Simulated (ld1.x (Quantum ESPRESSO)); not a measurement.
The numbers below are computed, except where a source is named.
# Hardness and transferability of assorted potentials

Generated with ld1.x 7.5 (TM, RRKJ, ultrasoft, PAW), atompaw 4.2 or ONCVPSP 4.0.1. The cutoff is in Ry: for ld1.x and atompaw files where the sum of valence levels is converged to 10 mRy in a Bessel basis, for ONCV files where the hardest occupied wave has 1 mHa per electron of residual kinetic energy. The error is the largest all-electron minus pseudo excitation energy over each file’s own test configurations (ionisations up to +4, promotions, holes and added fractions of an electron), all of which were solved. The labels leave out finer settings (local radius, basis sizes, second energies), which also bear on the numbers. Spin-polarised tests are not counted. The rows are a selection from randomly drawn settings: files with unsolved tests, undetermined cutoffs or missed reference levels are left out.

A true bound ghost makes a file unfit for plane-wave use even where its test errors are small: the radial tests pick states by their node count and pass the ghost by.

| element | potential | cutoff (Ry) | largest error (meV) | bound ghosts |
| --- | --- | --- | --- | --- |
| P | PAW, revPBE, scalar-relativistic, rc 1.40/1.70/1.55 (spd), local smoothed, core correction yes, reference 3s2 3p2 | 18 | -110 | none |
| Cl | ultrasoft, PBEsol, non-relativistic, rc 0.65/0.90 (sp), local smoothed, core correction yes, reference 2s2 2p6 3s2 3p5 | 180 | -63 | none |
| Cl | TM, PBE, scalar-relativistic, rc 1.12/1.72 (sp), local s, core correction yes, reference 3s2 3p5 | 55 | +200 | none |
| Tc | TM, PBEsol, scalar-relativistic, rc 2.80/3.25/2.20 (spd), local smoothed, core correction yes, reference 4d5 5s2 5p0 | 40 | -188 | none |
| Ru | PAW, PBE, scalar-relativistic, rc 1.70/1.65/1.40 (spd), local smoothed, core correction yes, reference 4s2 4p6 4d7 5s1 5p0 | 50 | -2.8 | none |
| Te | TM, PBEsol, scalar-relativistic, rc 1.90/2.15 (sp), local smoothed, core correction no, reference 5s2 5p4 | 30 | -59 | none |
| Au | RRKJ, PBE, scalar-relativistic, rc 1.60/1.65/2.25 (spd), local s, core correction yes, reference 5s2 5p6 5d9.5 6s0 6p0 | 50 | +9415 | s |
| Po | TM semilocal, PBE, scalar-relativistic, rc 1.65/2.15/1.80 (spd), local p, core correction yes, reference 6s2 6p3 | 35 | -328 | none |

Task: Fill in the row for Cr: TM semilocal, PBE, scalar-relativistic, rc 1.15/1.55/1.30 (spd), local s, core correction no, reference 3s2 3p6 3d4.5 4s0 4p0.

Result: cutoff 120 Ry, largest error +427 meV, bound ghosts: none.

Cost: 9 timed runs behind this took 0.94 to 4.1 s of wall time each (median 2.1 s), on one thread (processor not recorded).
